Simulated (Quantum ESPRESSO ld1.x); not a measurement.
The numbers below are computed, except where a source is named.
The californium ion Cf25+, 73 electrons, occupied as [Xe] 4f14 5d5 (the NIST ground configuration). Level of theory: scalar-relativistic Kohn-Sham, revPBE, spin-unpolarised, spherical densities, point nucleus (ld1.x of Quantum ESPRESSO 7.5).

Normalised radial functions P(r) = r R(r), r in bohr:

r	4s	4d
0.001027	0.3693	0.0001
0.001359	0.4297	0.0002
0.001798	0.4923	0.0004
0.002379	0.5522	0.0008
0.003123	0.5997	0.0016
0.004132	0.6251	0.0033
0.005467	0.6088	0.0069
0.007234	0.5283	0.0141
0.009571	0.3606	0.0286
0.01256	0.1009	0.0557
0.01662	-0.2534	0.1080
0.02199	-0.6317	0.2016
0.0291	-0.8978	0.3575
0.0385	-0.8605	0.5902
0.05095	-0.3714	0.8829
0.06687	0.4588	1.1410
0.08848	1.2212	1.1972
0.1171	1.1926	0.8112
0.1549	0.0605	-0.0985
0.205	-1.4914	-1.2260
0.2712	-2.2279	-1.9411
0.3559	-1.7511	-1.8343
0.471	-0.7997	-1.1311
0.6231	-0.2037	-0.4406
0.8245	-0.0257	-0.0987
1.091	-0.0013	-0.0109
1.443	0.0000	-0.0005
1.895	0.0000	0.0000
2.507	0.0000	0.0000
3.317	0.0000	0.0000

4s: eigenvalue -2392.0 eV, 3 radial nodes at r = 0.0137, 0.0580, 0.157 bohr, <r> = 0.288 bohr, 90 % of the charge inside 0.411 bohr. 4d: eigenvalue -1545.8 eV, 1 radial node at r = 0.151 bohr, <r> = 0.322 bohr, 90 % of the charge inside 0.474 bohr.

The calculation behind this took 0.81 s of wall time on one thread of Intel Xeon at 2.6 GHz. The host was shared with other jobs.
